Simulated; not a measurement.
Values are calculated unless marked as measured or tabulated.
Ionisation of Cf, [Rn] 5f10 7s2, to Cf+, [Rn] 5f10 7s1, under several functionals. Dirac Kohn-Sham, spin-unpolarised, spherical densities, point nucleus; open shells fill j = l - 1/2 first; a radial shooting solver on a logarithmic mesh with Libxc functionals.

| functional | E(Cf) (hartree) | Exc (hartree) | IE (eV) | -e(HOMO) (eV) | <r> HOMO (bohr) | IE error (eV) |
|---|---|---|---|---|---|---|
| B86b exchange with PBE correlation | -33111.2582 | -541.8684 | 6.633 | 3.062 | 1.242 | +0.351 |
| OLYP | -33119.6087 | -550.4998 | 6.209 | 3.164 | 1.229 | -0.073 |
| LDA (Slater exchange, Perdew-Wang correlation) | -33093.0345 | -523.4884 | 6.865 | 3.219 | 1.244 | +0.583 |
| Wu-Cohen GGA | -33107.3489 | -537.9259 | 6.610 | 3.058 | 1.243 | +0.328 |
| exchange-only LDA | -33082.4774 | -512.8220 | 5.963 | 1.951 | 1.254 | -0.318 |
| SOGGA | -33100.6405 | -531.1584 | 6.508 | 2.997 | 1.242 | +0.226 |
| AM05 | -33093.9247 | -524.3918 | 6.570 | 3.074 | 1.241 | +0.288 |
| exchange-only PBE | -33103.0728 | -533.5898 | 6.045 | 2.044 | 1.252 | -0.237 |

NIST Atomic Spectra Database: 6.282 eV (measured). Closest: OLYP. The Delta-SCF values span 0.90 eV, the total energies 37.13 hartree. The highest occupied level is 5f7/2. Spin polarisation and multiplet splitting are left out, so open shells lie too high by an amount that depends on their filling.

Beside tabulated values, note that spin-unpolarised runs miss the spin-polarisation part of the exchange energy of open shells.

Time and hardware: 16 timed runs behind this took 0.23 to 0.26 s of wall time each (median 0.24 s), on one thread (processor not recorded).
